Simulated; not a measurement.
Reaction (substitution at a C–Br bond): `C[SiH2]CBr` + H–F → `C[SiH2]CF` + HBr

Computed with an electronic-structure code on PBE0-D4/def2-TZVP structures; ΔE is electronic, products minus reactants. CCSD(T)/CBS adds triple-zeta CCSD(T) − MP2 to the extrapolated MP2 energy (def2 sets, frozen cores). This one scheme is used for every species. Functionals use def2-TZVPP. B3LYP here is the variant with VWN-RPA as its local correlation; programs differ in this. For Br outer-core shells are correlated without core-valence functions, which leaves a few kJ/mol of doubt a bond. Scalar relativity is left out up to krypton. Each species was taken in one conformer, which may not be the lowest.

CCSD(T)/CBS gives +14.6 kcal/mol.

Question: Another level gave +9.9 kcal/mol. Which?
A. B97M-V/def2-TZVPP
B. r2SCAN0-D4/def2-TZVPP
C. B3LYP/def2-TZVPP
D. BLYP/def2-TZVPP

Answer: A. B97M-V 9.9, r2SCAN0-D4 12.0, BLYP 7.6, B3LYP 8.6 kcal/mol.

Largest T1 diagnostic among the species: 0.011.

From BLYP to BHLYP (50 % exact exchange), in def2-TZVPP and without D4, ΔE moves by +1.5 kcal/mol. The D4 term adds +2.1 kcal/mol with B3LYP and +1.1 kcal/mol with PBE0; it sums over pairs of atoms, weighted by their polarisabilities, and B3LYP, whose exchange is more repulsive, gets the larger term.

CCSD(T)/CBS has its own doubt, a few kJ/mol and more with outer-core shells, so smaller differences from it don't rank the levels.

Wall-clock times of runs on species here (2 to 11 atoms): PBE0-D4/def2-TZVPP single point (4 runs), 0.15 to 3.8 s each; PBE0-D4/def2-TZVP vibrational analysis (4 runs), 1.2 s to 3.1 min each. They ran on 2 to 4 threads of various AMD EPYC, Arm Neoverse and Intel Xeon processors (where recorded). Some hosts were shared with other jobs. The program was a development build.
